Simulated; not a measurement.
Reactions of `FB(F)[SeH]`.

Computed with an electronic-structure code on PBE0-D4/def2-TZVP structures; ΔE is electronic, products minus reactants. CCSD(T)/CBS adds triple-zeta CCSD(T) − MP2 to the extrapolated MP2 energy (def2 sets, frozen cores). This one scheme is used for every species. Functionals use def2-TZVPP. B3LYP here is the variant with VWN-RPA as its local correlation; programs differ in this. Elements past krypton have def2 core potentials. For Br, Ga, Ge, I, Se outer-core shells are correlated without core-valence functions, which leaves a few kJ/mol of doubt a bond. Scalar relativity is left out up to krypton. Each species was taken in one conformer, which may not be the lowest. Close contacts that the SMILES don't draw, and that count in the energies: Br···B 2.47 Å in `CBCBr`; Se···B 2.35 Å in `CBC[SeH]`.

```
                                                                       reaction  CCSD(T)/CBS(def2) (kJ/mol)
  `FB(F)[SeH]` + `[SiH3][Ga]([Cl])[Cl]` → `FB(Cl)[SeH]` + `[F][Ga]([SiH3])[Cl]`                          90
          `FB(F)[SeH]` + `[CH3][Ga]([F])[I]` → `[CH3][Ga]([F])[SeH]` + `FB(F)I`                          32
                            `FB(F)[SeH]` + `CNC(N)O` → `NB(F)[SeH]` + `CNC(O)F`                          26
                                           `FB(F)[SeH]` + CH₄ → `CB(F)F` + H₂Se                          44
                                `FB(F)[SeH]` + `CBCBr` → `CBC[SeH]` + `FB(F)Br`                           ?
                                  `FB(F)[SeH]` + `NCBO` → `NCB(O)[SeH]` + `FBF`                           ?
                                        `FB(F)[SeH]` + CH₃OH → `COB(F)F` + H₂Se                           ?
`FB(F)[SeH]` + `C[O][Ge]([F])([F])[O]C` → `C[O][Ge]([F])([F])[SeH]` + `COB(F)F`                        -102
        `FB(F)[SeH]` + `C[O][Ga]([OH])[OH]` → `[OH][Ga]([OH])[SeH]` + `COB(F)F`                        -131
```

Question: Fill in the missing values. (Best estimate.)

Answer: Computed: `FB(F)[SeH]` + `CBCBr` → `CBC[SeH]` + `FB(F)Br`: -33.5 kJ/mol; `FB(F)[SeH]` + `NCBO` → `NCB(O)[SeH]` + `FBF`: +4.9 kJ/mol; `FB(F)[SeH]` + CH₃OH → `COB(F)F` + H₂Se: -79.0 kJ/mol.

Largest T1 diagnostic: 0.014, for `C[O][Ga]([OH])[OH]`.

Wall-clock times of runs on species here (3 to 13 atoms): PBE0-D4/def2-TZVPP single point (25 runs), 0.25 to 7.5 s each on 2 to 4 threads, plus one NVIDIA H100 GPU for 2 of the runs; PBE0-D4/def2-TZVP vibrational analysis (19 runs), 1.7 s to 3.2 min each on 2 to 4 threads, plus one NVIDIA H100 GPU for 4 of the runs. They ran on various AMD EPYC, Arm Neoverse and Intel Xeon processors (where recorded). Some hosts and some GPUs were shared with other jobs. The program was a development build.
